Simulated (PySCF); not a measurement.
Molecule: SMILES C[C@H](O)C(F)(F)F, C3H5F3O.

Molfile (atoms numbered from 1):
```
C3H5F3O
     RDKit          3D

 12 11  0  0  0  0  0  0  0  0999 V2000
    1.3476   -0.0046   -0.4001 C   0  0  0  0  0  0  0  0  0  0  0  0
   -0.1202    0.3419   -0.3111 C   0  0  2  0  0  0  0  0  0  0  0  0
   -0.2518    1.5783    0.3236 O   0  0  0  0  0  0  0  0  0  0  0  0
   -0.9045   -0.7169    0.4543 C   0  0  0  0  0  0  0  0  0  0  0  0
   -0.9396   -1.8705   -0.2175 F   0  0  0  0  0  0  0  0  0  0  0  0
   -2.1734   -0.3071    0.6247 F   0  0  0  0  0  0  0  0  0  0  0  0
   -0.4001   -0.9598    1.6613 F   0  0  0  0  0  0  0  0  0  0  0  0
    1.4935   -0.9811   -0.8814 H   0  0  0  0  0  0  0  0  0  0  0  0
    1.8672    0.7646   -0.9867 H   0  0  0  0  0  0  0  0  0  0  0  0
    1.7842   -0.0294    0.6082 H   0  0  0  0  0  0  0  0  0  0  0  0
   -0.5655    0.3475   -1.3270 H   0  0  0  0  0  0  0  0  0  0  0  0
   -1.1892    1.7989    0.3671 H   0  0  0  0  0  0  0  0  0  0  0  0
  1  2  1  0
  2  3  1  0
  2  4  1  0
  4  5  1  0
  4  6  1  0
  4  7  1  0
  1  8  1  0
  1  9  1  0
  1 10  1  0
  2 11  1  6
  3 12  1  0
M  END
```

Geometry PBE0-D3(BJ)/def2-SVP throughout; GIAO in PySCF 2.14, gas phase, one conformer, non-relativistic; equivalent atoms averaged; basis pcSseg-1.

**Question.** How do the absolute shieldings σ depend on the functional? (ppm; last column core-seconds on shared hosts with different chips, so compare them loosely; the GGAs took longer than the global hybrids here, which isn't the general rule, and the cause wasn't traced)

**Answer.** 
```tsv
functional	kind	C4	C2	C1	O3	F5/F6/F7	H11	H12	H8/H9/H10	core-s
HF	Hartree–Fock	77.3	129.4	175.5	314.9	313.3	28.26	30.02	30.18	5.5
LDA	LDA	39.7	106.2	165.7	292.4	256.9	26.73	29.77	29.53	15
PBE	GGA	43.7	107.6	164.1	286.7	261.4	27.24	30.29	29.91	20
BLYP	GGA	37.6	101.2	158.6	282.2	261.0	27.40	30.39	30.06	19
KT3	GGA	53.9	112.9	166.3	283.7	267.5	27.45	30.38	30.03	20
PBE0	global hybrid	53.4	115.1	168.8	297.0	276.5	27.50	30.17	29.92	9.5
B97-2	global hybrid	54.2	114.8	167.7	294.7	277.7	27.60	30.26	30.02	12
wB97X-D	range-separated hybrid	53.5	115.1	168.4	298.9	278.9	27.66	30.24	30.00	16
```

**Question.** Which nucleus moves most, in ppm?

**Answer.** F5/F6/F7 (fluorine of a CF3 group): from 256.9 ppm with LDA to 313.3 ppm with HF. The smallest spread is 0.62 ppm, at H12. Proton shifts span only some 12 ppm, so a few tenths of a ppm matter as much there as several ppm in carbon.
